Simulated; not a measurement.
Reactions of C2H6FNSi, SMILES `CN1[SiH2]C1F`.

Isolated molecules relaxed with PBE0-D4/def2-TZVP; ΔE leaves out vibrations. CCSD(T)/CBS is the MP2 limit (def2-TZVPP, def2-QZVPP) plus CCSD(T) − MP2 in def2-TZVPP, frozen cores. This one scheme is used for every species, atoms too. DFT in def2-TZVPP. No spin–orbit coupling; open shells (•) take unrestricted orbitals. Spin–orbit coupling would lower the free atoms: a little for C, F, Si. Bonds to Ti are less sure, by a few kJ/mol each and by 10 to 20 or more in all where they break to atoms, as the def2 sets lack core-valence functions. Scalar relativity is left out up to krypton. Each species was taken in one conformer, which may not be the lowest. Close contacts that the SMILES don't draw, and that count in the energies: Si···N 2.29 Å in `FC1NC[SiH2]1`.

```csv
reaction,r2SCAN-D4 (eV),PBE0-D4 (eV)
`CN1[SiH2]C1F` → `N/C(F)=C/[SiH3]`,-0.84,-0.76
`CN1[SiH2]C1F` → `C[Si]1(F)CN1`,-2.87,-2.78
`CN1[SiH2]C1F` → 2 C• + F• + 6 H• + N• + Si•,41.06,41.17
`CN1[SiH2]C1F` + `[OH][Ti]([SH])([Cl])[Cl]` → `C[S][Ti]([OH])([Cl])[Cl]` + `FC1N[SiH2]1`,-0.15,-0.14
`CN1[SiH2]C1F` + H₂ → `CN1C[SiH2]1` + H–F,-0.72,-0.80
`CN1[SiH2]C1F` → `C[SiH](F)C=N`,-2.77,-2.64
`CN1[SiH2]C1F` → `FC1NC[SiH2]1`,-0.17,-0.23
`CN1[SiH2]C1F` → `C[C@@H]1N[Si@@H]1F`,-2.39,-2.31
`CN1[SiH2]C1F` → `CN(C)[Si]F`,-2.73,-2.73
`CN1[SiH2]C1F` + `F[SiH](F)Cl` → `C[Si](F)(F)Cl` + `FC1N[SiH2]1`,-0.89,-0.85
```

Q: Give the CCSD(T)/CBS values in the same order. (An estimate is asked.)

A: Computed: -0.79, -2.96, 40.93, -0.19, -0.92, -2.97, -0.24, -2.52, -2.97, -0.85 eV.

Largest T1 diagnostic: 0.026, for `[OH][Ti]([SH])([Cl])[Cl]`, so its coupled-cluster energy is less sure.

Wall times of runs on species here (2 to 11 atoms): CCSD(T)/def2-QZVPP single point (2 runs), 0.15 to 0.75 s each on 2 threads; CCSD(T)/def2-TZVPP single point (15 runs), 0.1 s to 4.1 min each on 2 to 4 threads, plus one NVIDIA H100 GPU for one of the runs. They ran on various AMD EPYC, Arm Neoverse and Intel Xeon processors (where recorded). Some hosts and some GPUs were shared, so the times are rough. The program was a development build.
